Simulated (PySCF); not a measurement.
Species: CF3COOCH3, C3H3F3O2.
Geometry (GFN2-xTB, Å), atoms numbered from 1 in this order:
```
atom  x, y, z in Å
C1    -1.879    0.137    0.332
O2    -0.498    0.504    0.346
C3     0.360   -0.430    0.004
O4     0.125   -1.555   -0.318
C5     1.804    0.154    0.081
F6     1.947    1.199   -0.743
F7     2.084    0.581    1.317
F8     2.717   -0.753   -0.252
H9    -2.056   -0.686    1.026
H10   -2.426    1.024    0.638
H11   -2.173   -0.173   -0.672
```

Method: PBE0/pcSseg-1 in PySCF (dipole) on a GFN2-xTB geometry, gas phase.

Take the most abundant isotopes and a rigid rotor. The values belong to one conformer with, in the numbering `[CH3:1][O:2][C:3](=[O:4])[C:5]([F:6])([F:7])[F:8]`, C1–O2–C3–O4 0°.

(1) Give the principal moments of inertia and the rotational constants in MHz.

(2) What kind of rotor is it?

(3) What does the inertial defect say?

(4) Give the other two planar moments, Paa and Pbb, and the rms extents of the mass along the axes.

(5) Where do the levels up to J = 5 lie, in cm⁻¹?

(6) Predict some low-J microwave lines.

(7) Estimate the classical rotational partition function at 10 K, 100 K and 500 K.

Answers

(1) Ia = 139.74, Ib = 334.21, Ic = 382.49 u·Å²; 505379 MHz·u·Å²/I gives A = 3617, B = 1512, C = 1321 MHz.

(2) An asymmetric top. Ray's parameter κ = (2B − A − C)/(A − C) = -0.834; −1 is the prolate and +1 the oblate limit.

(3) Not planar: Δ = Ic − Ia − Ib = -91.46 u·Å². For a rigid frame Δ = −2 Σ m c², so Σ m c² = 45.73 u·Å² lies off the ab plane: 1.59 from hydrogen and 44.14 from heavier atoms. The atom farthest from that plane is 1.08 Å away.

(4) Paa = Σ m a² = (Ib + Ic − Ia)/2 = 288.48 and Pbb = Σ m b² = (Ia + Ic − Ib)/2 = 94.01 u·Å². With the mass M = 128.01 u, the rms extents √(P/M) along a, b and c are 1.50, 0.86, 0.60 Å.

(5) Above 0(0,0):
J = 1: 1(0,1) 0.0945, 1(1,1) 0.1647, 1(1,0) 0.1711
J = 2: 2(0,2) 0.2831, 2(1,2) 0.3474, 2(1,1) 0.3665, 2(2,1) 0.5771, 2(2,0) 0.5775
J = 3: 3(0,3) 0.5650, 3(1,3) 0.6211, 3(1,2) 0.6593, 3(2,2) 0.8606, 3(2,1) 0.8627, 3(3,1) 1.2278, 3(3,0) 1.2278
J = 4: 4(0,4) 0.9391, 4(1,4) 0.9857, 4(1,3) 1.0492, 4(2,3) 1.2383, 4(2,2) 1.2444, 4(3,2) 1.6066, 4(3,1) 1.6067, 4(4,1) 2.1195, 4(4,0) 2.1195
J = 5: 5(0,5) 1.4038, 5(1,5) 1.4407, 5(1,4) 1.5357, 5(2,4) 1.7100, 5(2,3) 1.7239, 5(3,3) 2.0804, 5(3,2) 2.0809, 5(4,2) 2.5930, 5(4,1) 2.5930, 5(5,1) 3.2526, 5(5,0) 3.2526
Those of J = 1 are B + C, A + C and A + B.

(6) The dipole components are |μa| = 2.94 D, |μb| = 1.26 D, |μc| = 0.00 D; the mirror of this Cs structure is the ab plane, so μc vanishes by symmetry and there are no c-type lines. The squared components, which scale the intensities, stand as 1.00 : 0.18 (a : b). Some lines, for components of 0.1 D or more:

```tsv
type	branch	J(Ka,Kc)	MHz	lower level (cm⁻¹)
a	Q	2(1,1) ← 2(1,2)	573	0.347
a	Q	3(1,2) ← 3(1,3)	1145	0.621
b	Q	1(1,0) ← 1(0,1)	2295	0.095
b	R	3(1,2) ← 2(2,1)	2465	0.577
a	R	1(0,1) ← 0(0,0)	2833	0.000
b	R	2(0,2) ← 1(1,1)	3550	0.165
a	R	2(1,1) ← 1(1,0)	5858	0.171
b	Q	3(2,1) ← 3(1,2)	6097	0.659
b	Q	2(2,1) ← 2(1,2)	6886	0.347
b	R	2(1,2) ← 1(0,1)	7580	0.095
a	R	3(1,3) ← 2(1,2)	8207	0.347
a	R	3(2,1) ← 2(2,0)	8550	0.577
b	Q	3(3,1) ← 3(2,2)	11007	0.861
b	R	3(2,2) ← 2(1,1)	14814	0.366
b	R	3(2,1) ← 2(1,2)	15448	0.347
```

(7) Point group Cs, symmetry number σ = 1; q = (√π/σ)·√((kT/h)³/(ABC)), k/h = 20836.6 MHz/K: 1980 at 10 K, 62700 at 100 K, 701000 at 500 K.

No frequency check. Zero-point vibration and centrifugal distortion are left out. A rigid rotor knows nothing of internal rotation, which can split or shift real lines.

Time and hardware: the PBE0/pcSseg-1 NMR shielding run behind this (11 atoms in its input) took 12 s of wall time on one thread (processor not recorded).
